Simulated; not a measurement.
Consider the ligand exchange at a Zn–S bond: `[CH3][Zn][S][Si](F)(F)F` + CH₃OH → `C[O][Zn][CH3]` + `F[Si](F)(F)S`.

Program: an electronic-structure code. Geometries: PBE0-D4/def2-TZVP. ΔE: electronic, gas phase. CBS: MP2 limit from def2 TZ/QZ plus the TZ coupled-cluster correction, frozen cores. This one scheme is used for every species. Scalar relativity is left out up to krypton. Each species was taken in one conformer, which may not be the lowest.

| species | CCSD(T)/CBS(def2) energy (Eh) |
| --- | --- |
| `[CH3][Zn][S][Si](F)(F)F` | -2804.76398 |
| CH₃OH | -115.61712 |
| `C[O][Zn][CH3]` | -1933.27038 |
| `F[Si](F)(F)S` | -987.07717 |

(1) Work out ΔE.

Largest T1 diagnostic among the species: 0.015.

Answers

(1) ΔE = (-1933.27038) + (-987.07717) − (-2804.76398) − (-115.61712) = 0.03355 Eh = +0.91 eV.

From r2SCAN to r2SCAN0 (25 % exact exchange), in def2-TZVPP and without D4, ΔE moves by +0.08 eV. In def2-TZVPP, CCSD(T) changes the Hartree–Fock value by −0.10 eV (the triples alone add −0.00 eV) and MP2 by −0.09 eV.

Wall times of runs on species here: PBE0-D4/def2-TZVP vibrational analysis (4 runs), 29 s to 1.7 min each. They ran on 2 threads of AMD EPYC 7R13 (where recorded), plus one NVIDIA H100 GPU for 2 of the runs. Some shared hosts and GPUs; development build.
